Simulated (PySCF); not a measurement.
**Electric field gradients and quadrupole coupling constants**

Compound: Au(CO)I, CAuIO (singlet state).
Cartesian coordinates in Å at the PBE0-D3(BJ)/def2-SVP level; atoms count from 1:
```xyz
4
CAuIO angstrom
Au     0.029   -0.017   -0.616
C     -0.015   -0.026    1.310
O     -0.031   -0.034    2.441
I      0.101   -0.013   -3.166
```

Field gradients from the PBE0/pcSseg-1 (def2-TZVP on Au, def2-TZVP on I) density (PySCF, non-relativistic but for the core potentials past Kr), principal values in atomic units, ordered |Vxx| ≤ |Vyy| ≤ |Vzz|:

```tsv
atom	Vxx	Vyy	Vzz
O3	0.2125	0.2125	-0.4250
```

Task: Find the asymmetry η = (Vxx − Vyy)/Vzz and the couplings χ = eQV/h (234.96 MHz × Q in barn × V in au), with Q(17O) = −0.0256 b.

Result: 
```
atom         environment  nucleus     η  χzz (MHz)  χxx (MHz)  χyy (MHz)
  O3  oxygen bonded to C      17O  0.00      2.556     -1.278     -1.278
```

The gradient is axial or nearly so (η below 0.05) at O3. 

Task: What is Vzz at O3 in SI units (1 au = 9.71736 × 10²¹ V/m²)?

Result: -0.4250 au = -4.130 × 10²¹ V/m².

Task: And the gradient at the other heavy atoms, for which no coupling is worked out here?

Result: 
```json
{"atom": "C2", "environment": "carbon bonded to Au and O", "Vzz (au)": "-0.766", "η": "0.00"}
```

Isolated species at its PBE0-D3(BJ)/def2-SVP geometry, gas phase. Atoms past krypton carry effective core potentials; spin–orbit coupling is left out. These gradients aren't converged with respect to the basis.

These values come from a run that also computed NMR shieldings. On one thread of an Intel Xeon 6975P-C, shared host, this took 7.9 s of wall time (grids of density and orbitals included) and 0.65 GiB of memory at its peak.
